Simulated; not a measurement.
Reactions of CH5AlN2 (`C=[N][AlH][NH2]`).

Calculated with an electronic-structure code (gas phase, PBE0-D4/def2-TZVP geometries, no zero-point term in ΔE). CCSD(T)/CBS adds triple-zeta CCSD(T) − MP2 to the extrapolated MP2 energy (def2 sets, frozen cores). This one scheme is used for every species. Functionals use def2-TZVPP. Elements past krypton have def2 core potentials. For Ga, Sn outer-core shells are correlated without core-valence functions, which leaves a few kJ/mol of doubt a bond. Scalar relativity is left out up to krypton. Each species was taken in one conformer, which may not be the lowest. Close contacts that the SMILES don't draw, and that count in the energies: H···B 1.32 Å in `CB[BH][AlH][NH2]`.

```
                                                                  reaction  CCSD/CBS(def2) (kJ/mol)  MP2/CBS(def2) (kJ/mol)  PBE0-D4 (kJ/mol)  CCSD(T)/CBS(def2) (kJ/mol)
`C=[N][AlH][NH2]` + `[SiH2]1[SiH2]S1` → `[NH2][AlH][SiH]1[SiH2]S1` + `C=N`                       41                      44                27                          36
                    `C=[N][AlH][NH2]` + `BBC` → `CB[BH][AlH][NH2]` + `C=N`                       36                      15                 8                          20
   `C=[N][AlH][NH2]` + `[GaH2][SnH3]` → `[NH2][AlH][GaH2]` + `C=[N][SnH3]`                      113                     117               111                         109
           `C=[N][AlH][NH2]` + `COC(C)=N` → `C[O][AlH][NH2]` + `C=NC(C)=N`                      -44                     -46               -38                         -44
 `C=[N][AlH][NH2]` + `O[SiH2][SiH3]` → `[NH2][AlH][O][SiH2][SiH3]` + `C=N`                     -100                     -97               -92                         -99
 `C=[N][AlH][NH2]` + `O=C(O)O[SiH3]` → `[NH2][AlH][C](=O)O[SiH3]` + `C=NO`                      245                     249               236                         236
          `C=[N][AlH][NH2]` + `CNC1C=N1` → `C[NH][AlH][NH2]` + `C=NC1C=N1`                      -24                     -26               -23                         -26
```

Largest T1 diagnostic: 0.016, for `[NH2][AlH][C](=O)O[SiH3]`.

Wall times of runs on species here (5 to 13 atoms): PBE0-D4/def2-TZVPP single point (20 runs), 0.6 to 5.5 s each on 2 to 4 threads; PBE0-D4/def2-TZVP relaxation (20 runs), 5.5 to 83 s each on 2 to 4 threads; CCSD(T)/def2-TZVPP single point (20 runs), 2.4 s to 6.9 min each on 2 to 4 threads, plus one NVIDIA H100 GPU for 2 of the runs; PBE0-D4/def2-TZVP vibrational analysis (13 runs), 11 s to 3.1 min each on 2 to 4 threads. They ran on various AMD EPYC, Arm Neoverse and Intel Xeon processors (where recorded). Some hosts and some GPUs were shared, and the program was a development build.
